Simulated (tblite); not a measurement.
Compound: C7H15 (doublet state).
Geometry (GFN2-xTB, Å), atoms numbered from 1 in this order:
```xyz
22
C7H15 angstrom
C     -1.9266    0.2106   -1.3027
C     -1.5974    0.2546    0.1836
C     -0.3082   -0.5272    0.5086
C     -0.0566   -0.4954    2.0265
C      0.8684   -0.0142   -0.2506
C      1.6622   -0.9476   -1.0908
C      1.4085    1.3462    0.0014
H     -2.0727   -0.8161   -1.6316
H     -2.8350    0.7712   -1.5120
H     -1.1112    0.6411   -1.8795
H     -1.4822    1.2933    0.4978
H     -2.4231   -0.1752    0.7552
H     -0.4737   -1.5705    0.2171
H      0.8332   -1.0708    2.2713
H      0.0876    0.5254    2.3704
H     -0.9034   -0.9227    2.5591
H      1.0151   -1.6566   -1.6076
H      2.2516   -0.4058   -1.8296
H      2.3629   -1.5379   -0.4848
H      2.3037    1.3109    0.6352
H      1.7089    1.8252   -0.9333
H      0.6775    1.9811    0.4953
```

Computed with GFN2-xTB (tblite): harmonic, unscaled wavenumbers at the GFN2-xTB geometry, gas phase. The method is semi-empirical: single wavenumbers can be off by several per cent or more. One conformer, not necessarily the lowest. Open shells enter through the occupations alone, without spin polarisation, and single modes of such species can be off by tens of per cent.

Harmonic wavenumbers (cm⁻¹): 44.9, 58.0, 77.5, 89.0, 173.4, 207.6, 220.5, 235.3, 274.7, 342.7, 394.9, 449.4, 512.2, 748.4, 836.9, 889.9, 960.4, 975.1, 988.8, 993.2, 1020.1, 1034.2, 1057.2, 1094.7, 1105.4, 1150.9, 1236.0, 1255.7, 1285.1, 1312.6, 1338.4, 1365.3, 1394.0, 1400.7, 1408.2, 1410.4, 1471.3, 1475.3, 1486.2, 1488.5, 1496.7, 1499.6, 1501.6, 1504.3, 1507.8, 2864.4, 2878.2, 2925.7, 2962.7, 2965.9, 2985.6, 2994.1, 3007.5, 3023.1, 3028.7, 3031.4, 3033.7, 3037.1, 3038.0, 3044.2.

A = 2728, B = 2033, C = 1631 MHz; mass 99.117 u (most abundant isotopes); point group C1, symmetry number 1; spin multiplicity 2.

Q: What is the zero-point energy?

A: ½Σν̃ = 43797 cm⁻¹ = 125.22 kcal/mol.

Q: Entropy at 298.15 K, 1 bar (ideal gas, RRHO, classical rotation)?

A: Translation 39.72, rotation 27.97, vibration 32.37, spin (R ln 2) 1.38: S = 101.4 cal/(mol K).

Q: And Cp and H(298.15 K) − H(0)?

A: Cp = 37.78 cal/(mol K), of which vibrations give 29.83 (their classical limit is 60 R = 119.2); H(298.15 K) − H(0) = 7.20 kcal/mol without the zero-point energy, 4.83 from vibrations.

Q: How do the functions run with temperature in this model?

A: 
| T (K) | S (cal/(mol K)) | Cp (cal/(mol K)) | H − H(0) (kcal/mol) | G − H(0) (kcal/mol) | ln q(vib) |
| --- | --- | --- | --- | --- | --- |
| 50 | 59.2 | 14.6 | 0.54 | -2.42 | 0.74 |
| 100 | 71.2 | 20.6 | 1.43 | -5.70 | 2.28 |
| 373.15 | 110.7 | 45.4 | 10.31 | -31.00 | 10.16 |
| 500 | 125.8 | 57.8 | 16.87 | -46.01 | 13.49 |
| 750 | 153.0 | 76.9 | 33.85 | -80.93 | 19.86 |
| 1000 | 177.1 | 90.0 | 54.81 | -122.26 | 25.93 |

q(vib) and H(0) count from the zero-point level.

Q: Blend soft modes into free rotors: weight 1/[1 + (100 cm⁻¹/ν̃)⁴] for the oscillator and the rest for a rotor with moment μB/(μ + B), μ = h/(8π²ν), B = 10⁻⁴⁴ kg m². What vibrational entropy results?

A: 28.99 cal/(mol K) in place of 32.37, which changes −T·S at 298.15 K by +1.01 kcal/mol.

Q: Which modes carry the vibrational entropy at 298.15 K?

A: 44.9 cm⁻¹: 5.03; 58.0 cm⁻¹: 4.52; 77.5 cm⁻¹: 3.95; 89.0 cm⁻¹: 3.68; 173.4 cm⁻¹: 2.40; 207.6 cm⁻¹: 2.06 cal/(mol K); the other 54 give 10.72 together.

Hindered rotation and anharmonicity are outside this model. Other conformers, if any are populated, would add a mixing term that is left out. The structure is chiral; the term R ln 2 for an equal mix with its mirror image is left out.

Timing: the GFN2-xTB harmonic vibrations run behind this (22 atoms in its input) took 0.58 s of wall time on one thread of Arm Neoverse V2, with a peak memory of 0.18 GiB. The host was shared with other jobs, which can slow a run.
